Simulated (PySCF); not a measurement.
One of the candidates below gave these computed data.

All candidates are C3H4F3NSi.

| technique | computed result |
| --- | --- |
| Rotational structure | rotational constants A, B, C: 2.425, 1.302, 1.087 GHz [GFN2-xTB] |
| 1H NMR | chemical shifts (computed TMS as zero) by class: 2.20 (1 H), 1.55 (3 H) ppm [GIAO PBE0/pcSseg-1] |
| 13C NMR | chemical shifts (computed TMS as zero) by class: 120.8 (1 C), 13.9 (1 C), 9.6 (1 C) ppm [GIAO PBE0/pcSseg-1] |
| UV, strongest line | among the 8 lowest singlet transitions: S7 at 8.88 eV (140 nm, f = 0.027) [TDDFT B3LYP/def2-SVPD] |
| UV, first state | lowest singlet excitation: 7.60 eV (163 nm, f = 0.003) [TDDFT B3LYP/def2-SVPD] |
| NMR, other nuclei | isotropic shieldings of nuclei other than C and H, by class: -36 (1 N), 322 (3 F), 412 (1 Si) ppm [GIAO PBE0/pcSseg-1] |
| Polarisability | 60.2 au [B3LYP/def2-SVPD] |

The electronic properties come from PySCF, for the isolated species, density fitting. Levels stand in brackets. Isolated species at its GFN2-xTB geometry, gas phase. NMR values are class means; diastereotopic atoms form classes of their own.

Question: Which candidate is it?
A. `N#C[SiH2]C(F)(F)CF`
B. `C[C@@H](C#N)[Si](F)(F)F`
C. `[H]/N=C\C=C/[Si](F)(F)F`
D. `N#C[Si@@H](CF)C(F)F`

Answer: B. It is `C[C@@H](C#N)[Si](F)(F)F`. Numbering: `[CH3:1][C@@H:2]([C:3]#[N:4])[Si:5]([F:6])([F:7])[F:8]`. Its formula, C3H4F3NSi, gives 2 degrees of unsaturation: 0 rings and 2 π bonds in the structure found. 3 carbons fall into 3 classes; from least to most shielded: nitrile carbon [C3] (120.8 ppm), methyl carbon [C1] (13.9 ppm), sp3 carbon bound to silicon [C2] (9.6 ppm). Hydrogen classes from least to most shielded: 1 H on an sp3 carbon bound to silicon, C2 (2.20 ppm), 3 H on a methyl carbon, C1 (1.55 ppm). The other shieldings belong to: -36 ppm, nitrile nitrogen [N4]; 322 ppm, silicon-bound fluorine [F6/F7/F8]; 412 ppm, fluorine-bound silicon [Si5]. The optimised geometry has point group C1 and is an asymmetric top.

The others, at the same levels:
- `N#C[Si@@H](CF)C(F)F` fails: its computed 13C shifts are 125.9 (1 C), 121.9 (1 C), 77.6 (1 C) ppm, 1H shifts are 6.55 (1 H), 5.40 (1 H), 5.33 (1 H), 4.79 (1 H) ppm and lowest singlet excitation is 6.63 eV (187 nm, f = 0.030) (against 7.60 eV).
- `N#C[SiH2]C(F)(F)CF` fails: its computed 13C shifts are 136.1 (1 C), 121.2 (1 C), 91.7 (1 C) ppm, 1H shifts are 5.32 (2 H), 4.50 (2 H) ppm and lowest singlet excitation is 6.91 eV (179 nm, f = 0.038) (against 7.60 eV).
- `[H]/N=C\C=C/[Si](F)(F)F` fails: its computed 13C shifts are 172.3 (1 C), 161.2 (1 C), 128.1 (1 C) ppm, 1H shifts are 11.67 (1 H), 8.24 (1 H), 6.68 (1 H), 6.07 (1 H) ppm and lowest singlet excitation is 3.92 eV (316 nm, f = 0.002) (against 7.60 eV).

Each candidate is one conformer, not necessarily the lowest. Dipoles, sizes and rotational constants follow the conformer. The torsions of the flexible species, by atom-mapped SMILES:
- `[CH3:1][C@@H:2]([C:3]#[N:4])[Si:5]([F:6])([F:7])[F:8]`: C1–C2–Si5–F6 58°
- `[N:1]#[C:2][Si@@H:3]([CH2:4][F:5])[CH:6]([F:7])[F:8]`: C2–Si3–C4–F5 -69°, C2–Si3–C6–F7 -134°
- `[N:1]#[C:2][SiH2:3][C:4]([F:5])([F:6])[CH2:7][F:8]`: C2–Si3–C4–F5 70°, Si3–C4–C7–F8 -23°
- `[H]/[N:1]=[CH:2]\[CH:3]=[CH:4]/[Si:5]([F:6])([F:7])[F:8]`: N1–C2–C3–C4 -178°, C3–C4–Si5–F6 -62°

Wall times with 12 atoms in the input: PBE0/pcSseg-1 NMR shielding (4 runs), 22 to 58 s each; TDDFT B3LYP/def2-SVPD (4 runs), 44 s to 1.7 min each. They ran on one thread of various Arm Neoverse and Intel Xeon processors. This isn't a like-for-like benchmark. The hosts were shared, so the times are rough.
